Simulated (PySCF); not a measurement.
C₃H₉FOSi (SMILES CC(C)O[SiH2]F), singlet, at a GFN2-xTB geometry; HF/6-31G, C-PCM(dimethylsulfoxide) (PySCF).

Here is a job for PySCF.
```python
from pyscf import gto, scf, solvent

mol = gto.M(
    atom='''
Si    1.48716328   -0.29254100    0.47693435
F     1.92373272    1.20019383    0.04759980
O     0.04995794   -0.66678724   -0.11977853
C    -1.26758122   -0.22134055    0.10791692
C    -2.20417854   -1.10216825   -0.71283655
C    -1.41301220    1.24992452   -0.26351133
H     1.54596036   -0.23433114    1.92992288
H     2.34176805   -1.21822689   -0.22956070
H    -1.49198583   -0.34943235    1.17721585
H    -3.23832485   -0.82774741   -0.52463023
H    -1.98879480   -0.98093913   -1.77135999
H    -2.05906433   -2.14607663   -0.44737271
H    -0.74452267    1.85780483    0.34058635
H    -2.43610213    1.57804808   -0.10141981
H    -1.15384611    1.39053351   -1.31004702
''',
    basis='6-31g',
    verbose=4,
)

mf = scf.RHF(mol)
mf = mf.PCM()
mf.with_solvent.method = 'C-PCM'
mf.with_solvent.eps = 46.826
mf.kernel()
```

Q: What does PySCF print? Leave out banner, timings and long lists.

A: 
```
PySCF version 2.14.0

[INPUT] verbose = 4
[INPUT] num. atoms = 15
[INPUT] num. electrons = 58
[INPUT] charge = 0
[INPUT] spin (= nelec alpha-beta = 2S) = 0
[INPUT] symmetry False subgroup None
[INPUT] Mole.unit = angstrom
[INPUT] Symbol           X                Y                Z      unit          X                Y                Z       unit  Magmom
[INPUT]  1 Si     1.487163280000  -0.292541000000   0.476934350000 AA    2.810331301710  -0.552822370206   0.901275300897 Bohr   0.0
[INPUT]  2 F      1.923732720000   1.200193830000   0.047599800000 AA    3.635327977665   2.268037635093   0.089950585584 Bohr   0.0
[INPUT]  3 O      0.049957940000  -0.666787240000  -0.119778530000 AA    0.094406824347  -1.260045266955  -0.226348617303 Bohr   0.0
[INPUT]  4 C     -1.267581220000  -0.221340550000   0.107916920000 AA   -2.395381346442  -0.418273019761   0.203933423007 Bohr   0.0
[INPUT]  5 C     -2.204178540000  -1.102168250000  -0.712836550000 AA   -4.165293770244  -2.082796135691  -1.347065851080 Bohr   0.0
[INPUT]  6 C     -1.413012200000   1.249924520000  -0.263511330000 AA   -2.670206068669   2.362015019178  -0.497964244420 Bohr   0.0
[INPUT]  7 H      1.545960360000  -0.234331140000   1.929922880000 AA    2.921441679834  -0.442821677057   3.647025684732 Bohr   0.0
[INPUT]  8 H      2.341768050000  -1.218226890000  -0.229560700000 AA    4.425300261757  -2.302115179681  -0.433806851963 Bohr   0.0
[INPUT]  9 H     -1.491985830000  -0.349432350000   1.177215850000 AA   -2.819444600432  -0.660331440563   2.224615545997 Bohr   0.0
[INPUT] 10 H     -3.238324850000  -0.827747410000  -0.524630230000 AA   -6.119547068873  -1.564215905218  -0.991407451368 Bohr   0.0
[INPUT] 11 H     -1.988794800000  -0.980939130000  -1.771359990000 AA   -3.758277489959  -1.853706300569  -3.347385249112 Bohr   0.0
[INPUT] 12 H     -2.059064330000  -2.146076630000  -0.447372710000 AA   -3.891067656561  -4.055497073030  -0.845411897504 Bohr   0.0
[INPUT] 13 H     -0.744522670000   1.857804830000   0.340586350000 AA   -1.406943939830   3.510742321594   0.643614923265 Bohr   0.0
[INPUT] 14 H     -2.436102130000   1.578048080000  -0.101419810000 AA   -4.603565837170   2.982078682596  -0.191655664505 Bohr   0.0
[INPUT] 15 H     -1.153846110000   1.390533510000  -1.310047020000 AA   -2.180453137795   2.627727500930  -2.475630078103 Bohr   0.0

nuclear repulsion = 327.623217622866
number of shells = 50
number of NR pGTOs = 192
number of NR cGTOs = 76
basis = 6-31g
ecp = {}

******** <class 'pyscf.solvent._attach_solvent.PCMRHF'> ********
method = PCMRHF
initial guess = minao
damping factor = 0
level_shift factor = 0
DIIS = <class 'pyscf.scf.diis.CDIIS'>
diis_start_cycle = 1
diis_space = 8
diis_damp = 0
SCF conv_tol = 1e-09
SCF conv_tol_grad = None
SCF max_cycles = 50
direct_scf = True
direct_scf_tol = 1e-13
******** <class 'pyscf.solvent.pcm.PCM'> (In testing) ********

WARN: PCM is an experimental feature. It is still in testing.
Features and APIs may be changed in the future.

lebedev_order = 29 (302 grids per sphere)
eps = 46.826
frozen = False
Set gradient conv threshold to 3.16228e-05
Initial guess from minao.
PCM E_diel = -0.000495219491251192
Solvent Energy = -0.000495219491251192
init E= -582.856826811111
  HOMO = -0.32137779290779  LUMO = 0.102986676676508  gap/eV = 11.54755
PCM E_diel = -0.0128976323140271
Solvent Energy = -0.0128976323140271
cycle= 1 E= -581.894579465661  delta_E= 0.962  |g|= 0.65  |ddm|= 3.18
  HOMO = -0.421308927959752  LUMO = 0.156017892509844  gap/eV = 15.70986
PCM E_diel = -0.00887748885114218
Solvent Energy = -0.00887748885114218
cycle= 2 E= -581.972350604107  delta_E= -0.0778  |g|= 0.363  |ddm|= 0.816
  HOMO = -0.44840639720318  LUMO = 0.154464826003084  gap/eV = 16.40496
PCM E_diel = -0.0103267465620819
Solvent Energy = -0.0103267465620819
cycle= 3 E= -581.995130142275  delta_E= -0.0228  |g|= 0.0482  |ddm|= 0.269
  HOMO = -0.4393759329499  LUMO = 0.161326452910794  gap/eV = 16.34594
PCM E_diel = -0.0102159832093405
Solvent Energy = -0.0102159832093405
cycle= 4 E= -581.995922956221  delta_E= -0.000793  |g|= 0.0104  |ddm|= 0.0853
  HOMO = -0.442312454862652  LUMO = 0.160802934304443  gap/eV = 16.41161
PCM E_diel = -0.010234189068566
Solvent Energy = -0.010234189068566
cycle= 5 E= -581.995954875452  delta_E= -3.19e-05  |g|= 0.00336  |ddm|= 0.0159
  HOMO = -0.442079623418582  LUMO = 0.160644345873776  gap/eV = 16.40095
PCM E_diel = -0.0102319307217272
Solvent Energy = -0.0102319307217272
cycle= 6 E= -581.995958065795  delta_E= -3.19e-06  |g|= 0.000826  |ddm|= 0.00526
  HOMO = -0.442028309491077  LUMO = 0.160660398258128  gap/eV = 16.40000
PCM E_diel = -0.0102292796238356
Solvent Energy = -0.0102292796238356
cycle= 7 E= -581.995958339931  delta_E= -2.74e-07  |g|= 0.000269  |ddm|= 0.00164
  HOMO = -0.442028651336626  LUMO = 0.160678081505825  gap/eV = 16.40049
PCM E_diel = -0.0102280908510237
Solvent Energy = -0.0102280908510237
cycle= 8 E= -581.995958373499  delta_E= -3.36e-08  |g|= 5.48e-05  |ddm|= 0.000517
  HOMO = -0.44202430774748  LUMO = 0.160676085587343  gap/eV = 16.40031
PCM E_diel = -0.0102273799600073
Solvent Energy = -0.0102273799600073
cycle= 9 E= -581.995958375624  delta_E= -2.13e-09  |g|= 8.2e-06  |ddm|= 0.000154
  HOMO = -0.442024578492513  LUMO = 0.160675714236489  gap/eV = 16.40031
PCM E_diel = -0.0102272836709649
Solvent Energy = -0.0102272836709649
cycle= 10 E= -581.995958375664  delta_E= -3.98e-11  |g|= 2.37e-06  |ddm|= 2.2e-05
  HOMO = -0.442024466329661  LUMO = 0.160675640964003  gap/eV = 16.40031
PCM E_diel = -0.0102272665210515
Solvent Energy = -0.0102272665210515
Extra cycle  E= -581.995958375663  delta_E= 9.09e-13  |g|= 9.47e-07  |ddm|= 4.52e-06
converged SCF energy = -581.995958375663
```
